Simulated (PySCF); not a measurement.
Static response to an electric field

Species: (MeGaNMe)3 ring, C6H18Ga3N3.
Structure used (PBE0-D3(BJ)/def2-SVP), in Å, numbered top down from 1:
```
atom  x, y, z in Å
Ga1    0.0508    0.8915    1.6518
C2     0.1980    1.8329    3.3717
N3     0.5699   -0.8671    1.4850
C4     1.0541   -1.5717    2.6628
Ga5    0.5173   -1.7851   -0.1129
C6     1.1369   -3.6439   -0.2664
N7    -0.1104   -0.8678   -1.5804
C8    -0.1875   -1.5674   -2.8534
Ga9   -0.6461    0.8940   -1.5136
C10   -1.2326    1.8368   -3.1355
N11   -0.5577    1.7294    0.1268
C12   -1.0024    3.1119    0.2179
H13   -0.0995    1.1807    4.2064
H14    1.2410    2.1418    3.5459
H15   -0.4311    2.7341    3.3957
H16    0.3577   -2.3583    3.0116
H17    1.2014   -0.8899    3.5180
H18    2.0284   -2.0660    2.4940
H19    0.3844   -4.2675   -0.7727
H20    2.0624   -3.6923   -0.8622
H21    1.3430   -4.0806    0.7214
H22    0.5168   -2.4165   -2.9048
H23    0.0585   -0.9134   -3.7093
H24   -1.1926   -1.9853   -3.0583
H25   -1.7929    1.1632   -3.8007
H26   -1.8703    2.6988   -2.8920
H27   -0.3598    2.2092   -3.6955
H28   -2.0979    3.2077    0.3495
H29   -0.5397    3.6427    1.0683
H30   -0.7436    3.6972   -0.6826
```

Level: CAM-B3LYP/def2-SVPD (PySCF), static field, nuclei fixed, core orbitals frozen in the response. The polarisability tensor in these axes (au):

```
x   131.78 -22.31  15.69
y   -22.31 194.35   4.76
z    15.69   4.76 198.21
```

Problem. What are the eigenvalues, a third of the trace, and Δα (Δα² = ½Σ(αi − αj)² over the three pairs)?

Solution. Principal values 121.15, 201.33 and 201.86 au; mean 174.78 au = 25.90 Å³ = 28.82 × 10⁻⁴⁰ C²·m²/J; Δα = 80.45 au (46 % of the mean).

Problem. What is the dipole moment?

Solution. 0.06 D at this geometry.

Problem. Find the Langevin capture rate constant for NO+ (29.998 u) meeting this molecule (338.927 u), k = 2.342 × 10⁻⁹ cm³/s × √(α in Å³ / reduced mass in u).

Solution. The reduced mass is 27.56 u, so k = 2.27 × 10⁻⁹ cm³/s.

Problem. Refractivity n − 1 of an ideal gas of it at 400 K and 1 atm, from the electronic α?

Solution. N = p/kT = 1.8347 × 10¹⁹ cm⁻³, so n − 1 = 2π × N × 25.90 × 10⁻²⁴ cm³ = 2986 × 10⁻⁶ at long wavelengths, for an ideal gas.

Problem. Rayleigh depolarisation ratio (linearly polarised light, static tensor)?

Solution. ρ = 3Δα²/(45ᾱ² + 4Δα²) = 19415.3/(1374687 + 25887.1) = 0.0139.

Problem. Give the principal axes and the span of the nuclei along them.

Solution. Largest value along (0.33, -0.47, 0.81), where the nuclei span 7.95 Å; middle along (-0.14, 0.83, 0.54), 8.17 Å; least along (0.93, 0.30, -0.21), 2.16 Å. The strongest response doesn't lie along the longest of the three spans.

Problem. Traceless (Buckingham) quadrupole moment about the centre of nuclear charge: eigenvalues?

Solution. -1.85, -1.65, 3.50 D·Å. The values depend on the origin, since the dipole doesn't vanish. The electronic extent ⟨r²⟩ about the same centre is 4359 bohr², a root-mean-square distance of 2.70 Å for the 168 electrons.

The structure is a single PBE0-D3(BJ)/def2-SVP conformer in the gas phase; no vibrational or solvent corrections. The calculation is non-relativistic, for gallium too.

Run time: the TDDFT CAM-B3LYP/def2-SVPD run behind this (30 atoms in its input) took 7.8 min on 2 threads of Intel Xeon Platinum 8175M, with a peak memory of 4.4 GiB. The host was shared with other jobs, which can slow a run.
